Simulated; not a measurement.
Consider the ligand exchange at the In–N bond: `[NH2][In]([OH])[Br]` + CH₃OH → `C[O][In]([OH])[Br]` + NH₃.

Computed with an electronic-structure code on PBE0-D4/def2-TZVP structures; ΔE is electronic, products minus reactants. CCSD(T)/CBS adds triple-zeta CCSD(T) − MP2 to the extrapolated MP2 energy (def2 sets, frozen cores). This one scheme is used for every species. Functionals use def2-TZVPP. def2 core potentials past Kr. For Br, In outer-core shells are correlated without core-valence functions, which leaves a few kJ/mol of doubt a bond. Scalar relativity is left out up to krypton. One conformer a species, not always the lowest.

`[NH2][In]([OH])[Br]`:

```xyz
7

N    -1.523    0.483   -0.391
In    0.348   -0.171   -0.103
O     1.019   -0.636    1.692
Br    1.851   -0.659   -1.995
H    -1.669    1.002   -1.245
H    -1.929    0.991    0.383
H     1.903   -1.011    1.658
```

CH₃OH:

```xyz
6

C    -0.279   -0.134    0.177
O     0.394    0.651   -0.781
H    -1.345    0.055    0.052
H    -0.003    0.134    1.205
H    -0.104   -1.208    0.035
H     1.337    0.502   -0.689
```

`C[O][In]([OH])[Br]`:

```xyz
9

C    -0.915   -0.902   -1.095
O    -0.219   -0.793    0.123
In    0.679    0.857    0.708
O     1.652    0.845    2.413
Br    0.538    2.856   -0.688
H    -1.920   -1.296   -0.904
H    -0.397   -1.599   -1.763
H    -1.026    0.051   -1.628
H     1.608   -0.019    2.834
```

NH₃:

Z-matrix (Å, degrees):
```
N
H 1 1.013
H 1 1.013 2 107.1
H 1 1.013 2 107.1 3 -114.5
```

| level | ΔE (kcal/mol) |
| --- | --- |
| PBE0-D4 | -1.1 |
| HF/def2-QZVPP | -1.2 |

Task: What does CCSD(T)/CBS give? (Estimate.)

Result: the program gave: -2.0 kcal/mol. The listed levels differ from it by 0.9, 0.8 kcal/mol.

Largest T1 diagnostic among the species: 0.015.

From PBE to PBE0 (25 % exact exchange), in def2-TZVPP and without D4, ΔE moves by +1.0 kcal/mol.

CCSD(T)/CBS has its own doubt, a few kJ/mol and more with outer-core shells, so smaller differences from it don't rank the levels.

Wall times of runs on species here (4 to 9 atoms): PBE0-D4/def2-TZVPP single point (4 runs), 0.46 to 6 s each on 2 threads; MP2/def2-QZVPP single point (2 runs), 4.2 to 7.5 s each on one NVIDIA H100 GPU, with 2 threads; PBE0-D4/def2-TZVP relaxation (4 runs), 2.4 to 25 s each on 2 threads, plus one NVIDIA H100 GPU for 2 of the runs; CCSD(T)/def2-QZVPP single point (2 runs), 10 to 87 s each on 2 threads. The processor was AMD EPYC 7R13 (where recorded). Some hosts and some GPUs were shared, so the times are rough. The program was a development build.
